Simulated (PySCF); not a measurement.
From one molecule to another.

First species: C6H8O.
SMILES: `OCC1C=CC=C1`

Second species: 5-hexyn-2-one, C6H8O.
InChI=1S/C6H8O/c1-3-4-5-6(2)7/h1H,4-5H2,2H3

Levels: B3LYP/def2-SVPD for dipole moment, HOMO energy, LUMO energy, HOMO–LUMO gap, static isotropic polarisability and electronic spatial extent ⟨r²⟩ about the centre of nuclear charge; TDDFT B3LYP/def2-SVPD for lowest singlet excitation; TDA B3LYP/def2-SVPD for lowest triplet excitation (Tamm–Dancoff); GFN2-xTB for rotational constant A and rotational constant C. Geometries: GFN2-xTB. Each species is one conformer at its optimised geometry, gas phase, non-relativistic unless stated; the electronic structure was computed with PySCF and density fitting.

Dipoles, sizes and rotational constants follow the conformer. The torsions of the flexible species, by atom-mapped SMILES:
- `[OH:1][CH2:2][CH:3]1[CH:4]=[CH:5][CH:6]=[CH:7]1`: O1–C2–C3–C4 55°, H–O1–C2–C3 50°
- `[CH:1]#[C:2][CH2:3][CH2:4][C:5]([CH3:6])=[O:7]`: C2–C3–C4–C5 180°, C3–C4–C5–C6 180°

Values for the first species:

- Dipole moment: 1.59 D
- HOMO energy: -6.35 eV
- LUMO energy: -1.10 eV
- HOMO–LUMO gap: 5.25 eV
- Lowest singlet excitation: 4.81 eV
- Lowest triplet excitation (Tamm–Dancoff): 3.03 eV
- Static isotropic polarisability: 71.7 au
- Electronic spatial extent ⟨r²⟩ about the centre of nuclear charge: 683 bohr²
- Rotational constant A: 4.936 GHz
- Rotational constant C: 2.098 GHz

Q: Estimate the same properties for the second species, and the change in each.

A: 
| property | first | second | second less first |
| --- | --- | --- | --- |
| dipole moment | 1.59 D | 2.67 D | +1.08 D |
| HOMO energy | -6.35 eV | -7.16 eV | -0.81 eV |
| LUMO energy | -1.10 eV | -0.91 eV | +0.19 eV |
| HOMO–LUMO gap | 5.25 eV | 6.25 eV | +1.00 eV |
| lowest singlet excitation | 4.81 eV | 4.49 eV | -0.32 eV |
| lowest triplet excitation (Tamm–Dancoff) | 3.03 eV | 3.93 eV | +0.90 eV |
| static isotropic polarisability | 71.7 au | 73.6 au | +1.9 au |
| electronic spatial extent ⟨r²⟩ about the centre of nuclear charge | 683 bohr² | 1059 bohr² | +376 bohr² |
| rotational constant A | 4.936 GHz | 8.061 GHz | +3.125 GHz |
| rotational constant C | 2.098 GHz | 1.069 GHz | -1.029 GHz |

On the first: No computed singlet falls in the visible range (750 to 380 nm, 1.65 to 3.26 eV); S1 lies 1.55 eV above its blue end. The vertical singlet–triplet gap S1 − T1 is 1.78 eV (TDDFT singlet less Tamm–Dancoff triplet; S1: HOMO→LUMO, weight 0.97; T1: HOMO→LUMO, weight 0.96).

On the second: The principal polarisabilities are 54.4, 68.7 and 97.6 au; their mean is the isotropic value.

Cost: of two timed runs behind this (TDDFT B3LYP/def2-SVPD; inputs of 15 atoms), the shorter took 29 s of wall time and the longer 38 s, on one thread (processor not recorded).
